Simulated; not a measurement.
Stretching the In1–I4 bond in H2IIn (SMILES [InH2][I]) (multiplicity 1 held, fragments rigid). Energies count from the point at 2.700 Å.
Geometry at that point (charge 0, multiplicity 1):
```csv
atom,x (Å),y (Å),z (Å)
In,-0.7264,-1.1355,0.1996
H,-0.0696,-2.1741,1.3945
H,-2.1191,-1.2475,-0.7931
I,0.7129,1.1144,-0.1958
```

```tsv
level	energy at R = 8.640 Å (eV)	cost
R-HF/def2-TZVPP	5.176	-
U-HF/def2-TZVPP	2.559	-
U-PBE/def2-TZVPP	3.133	-
R-r2SCAN/def2-TZVPP	3.773	×2
U-r2SCAN/def2-TZVPP	3.242	-
U-B3LYP/def2-TZVPP	3.134	-
R-wB97X-V/def2-TZVPP	5.237	×2
R-MP2/def2-TZVPP	4.420	-
U-MP2/def2-TZVPP	3.465	-
R-SCS-MP2/def2-TZVPP	4.238	-
U-SCS-MP2/def2-TZVPP	3.384	-
R-CCSD/def2-TZVPP	4.119	-
U-CCSD/def2-TZVPP	3.287	-
R-CCSD(T)/def2-TZVPP	-0.521	×4
U-CCSD(T)/def2-TZVPP	3.365	-
CASSCF(6,4)/def2-TZVPP	2.970	-
SC-NEVPT2 on CASSCF(6,4)/def2-TZVPP	3.383	-
FIC-NEVPT4(SD) on CASSCF(6,4)/def2-TZVPP	3.382	-
FIC-MRCISD on CASSCF(6,4)/def2-TZVPP	3.298	-
FIC-MRCISD+Q on CASSCF(6,4)/def2-TZVPP	3.350	-
```

The rows run from -0.521 (R-CCSD(T)/def2-TZVPP) to 5.237 eV (R-wB97X-V/def2-TZVPP). Restricted coupled cluster breaks down at this distance: R-CCSD ends too high (4.119 eV) and R-CCSD(T) has turned over (-0.521 eV), failures of the method and not the bond's true energy, for which the NEVPT and MRCI rows give 3.298 to 3.383 eV. In def2-TZVPP the value moves U-HF 2.559, U-MP2 3.465, U-CCSD 3.287, U-CCSD(T) 3.365, a shift of 0.806 from U-HF to U-CCSD(T).

R- and RO- levels are restricted; in cc, def2 and unpolarised 6-31G sets they are followed outwards from rest. U- levels take the lowest unrestricted solution at each point, which mixes spins at long bonds. Active spaces are followed from a long bond inwards. Levels need not reach the same state.

Cores are frozen in the correlated methods. Filled d and f shells under p-block atoms count as core.

Doubts at one or more of the structures used: a restricted determinant that unrestricted orbitals would lower (R-HF/def2-TZVPP, R-r2SCAN/def2-TZVPP, R-wB97X-V/def2-TZVPP, R-MP2/def2-TZVPP, R-SCS-MP2/def2-TZVPP, R-CCSD/def2-TZVPP, R-CCSD(T)/def2-TZVPP); a spin-contaminated determinant (U-HF/def2-TZVPP, U-PBE/def2-TZVPP, U-r2SCAN/def2-TZVPP, U-B3LYP/def2-TZVPP, U-MP2/def2-TZVPP, U-SCS-MP2/def2-TZVPP, U-CCSD/def2-TZVPP, U-CCSD(T)/def2-TZVPP); other coupled-cluster roots lie near (R-CCSD/def2-TZVPP, R-CCSD(T)/def2-TZVPP); T1 above 0.05 (R-CCSD/def2-TZVPP, R-CCSD(T)/def2-TZVPP); active orbitals that take no part (CASSCF(6,4)/def2-TZVPP, SC-NEVPT2 on CASSCF(6,4)/def2-TZVPP, FIC-NEVPT4(SD) on CASSCF(6,4)/def2-TZVPP, FIC-MRCISD on CASSCF(6,4)/def2-TZVPP, FIC-MRCISD+Q on CASSCF(6,4)/def2-TZVPP).

The values were computed with an electronic-structure code. Each number belongs to the level named beside it. In def2 rows elements past Kr take small-core potentials, without spin–orbit coupling.

Costs are rough ratios of core time to R-PBE/def2-TZVPP (about 7 s over the structures, on one shared machine); a dash marks a level with no comparable run of its own.
